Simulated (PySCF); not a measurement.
Start geometry of `[O+]#[C-]->[W](<-[C-]#[O+])(<-[C-]#[O+])(<-[C-]#[O+])(<-[C-]#[S+])<-[C-]#[S+]` (trans-W(CS)2(CO)4) from GFN2-xTB (Å):
```
atom  x, y, z in Å
W1     0.0638   -0.0774    0.0133
C2    -0.0314   -0.0153    2.0296
S3    -0.1022   -0.0043    3.5457
C4     0.1110    0.0084   -2.0452
S5     0.0093   -0.0191   -3.6022
C6     2.0017    0.0231   -0.0051
O7     3.1803    0.0080   -0.0034
C8    -1.9616    0.0071   -0.0197
O9    -3.1515    0.0029    0.0538
C10   -0.0146    2.0025    0.0379
O11   -0.0391    3.1392    0.0411
C12    0.0303   -2.0085    0.0149
O13   -0.0653   -3.1187   -0.0384
```

What comes out of this run: PySCF, PBE0-D3(BJ)/def2-SVP geometry optimisation, gas phase, def2 core potentials past Kr?

```
atom  x, y, z in Å
W1     0.006   -0.005    0.001
C2    -0.019   -0.013    2.051
S3    -0.047   -0.017    3.599
C4     0.019    0.009   -2.049
S5     0.024    0.023   -3.596
C6     2.085   -0.004    0.020
O7     3.226   -0.004    0.031
C8    -2.072   -0.008   -0.017
O9    -3.213   -0.011   -0.030
C10    0.002    2.073    0.012
O11   -0.002    3.214    0.019
C12    0.010   -2.084   -0.008
O13    0.012   -3.225   -0.012
```

The energy falls by 20.3 kcal/mol over 8 energy and gradient evaluations, the largest force component goes from 0.1266 to 4.1e-04 Eh/bohr, and the atoms move by 0.087 Å rms after alignment. The bond that changes most is W1–C12 (ends: tungsten bonded to 6 C; carbon bonded to O and W), which lengthens by 0.148 Å. Bonds longer at the end by more than 0.005 Å: 6 of 12; shorter: 4. Among the angles that change most is W1–C4–S5, from 173.9° to 179.8°. Rotational constants go from 612.1, 380.7, 379.2 to 580.6, 370.7, 370.4 MHz. The orientation of the end geometry is arbitrary; only internal coordinates are fixed.

The run used 208 basis functions and 70 SCF cycles in all.

Stationary, but not proved a minimum.

The PBE0-D3(BJ)/def2-SVP geometry optimisation behind this (13 atoms in its input) took 4 min of wall time on one thread of Arm Neoverse V2, with a peak memory of 1.2 GiB. The host was shared with other jobs, which can slow a run.
